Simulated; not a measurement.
Values are calculated unless marked as measured or tabulated.
Exchange energies: the exact (Fock) value of the Kohn-Sham orbitals and density-functional approximations, as 100 (|E| - |E exact|)/|E exact|, negative where the magnitude is too small. Species: Og [Rn] 5f14 6d10 7s2 7p6; Ra+ [Rn] 7s1; Po+ [Hg] 6p3; Bi82+ 1s1; Fe3+ [Ar] 3d5. Level of theory: non-relativistic Kohn-Sham, exchange-only B88, spin-polarised, spherical densities, point nucleus (a radial shooting solver on a logarithmic mesh with Libxc functionals). Every spin shell is full or empty, so the densities are truly spherical. Functionals are evaluated on that one density, not self-consistently.

| functional | Og | Ra+ | Po+ | Bi82+ | Fe3+ |
|---|---|---|---|---|---|
| exact (hartree) | -645.709 | -401.182 | -372.935 | -25.9328 | -53.6200 |
| LDA | -3.22 | -3.69 | -3.74 | -14.23 | -6.52 |
| B88 | +0.01 | +0.02 | +0.04 | -0.87 | +0.07 |
| PBE | -0.36 | -0.38 | -0.37 | -2.09 | -0.45 |
| PBEsol | -1.57 | -1.77 | -1.79 | -6.33 | -2.90 |
| revPBE | -0.30 | -0.30 | -0.28 | -0.63 | -0.16 |
| RPBE | -0.27 | -0.27 | -0.25 | -0.41 | -0.06 |
| PW91 | 0.00 | 0.00 | +0.02 | -1.80 | -0.01 |
| PW86 | -0.54 | -0.46 | -0.43 | -0.36 | +0.26 |
| AM05 | -3.09 | -3.51 | -3.56 | -11.02 | -5.84 |
| SOGGA | -1.57 | -1.78 | -1.79 | -6.56 | -2.93 |
| G96 | +0.45 | +0.43 | +0.44 | -0.41 | +0.27 |
| EV93 | -0.64 | -0.58 | -0.55 | +3.69 | +0.50 |
| TPSS | -0.54 | -0.49 | -0.46 | 0.00 | +0.09 |
| MVS | -0.02 | +0.03 | +0.06 | 0.00 | -0.04 |

Timing: 5 timed runs behind this needed 0.03 to 0.24 s of wall time each (median 0.22 s), on one thread (processor not recorded).
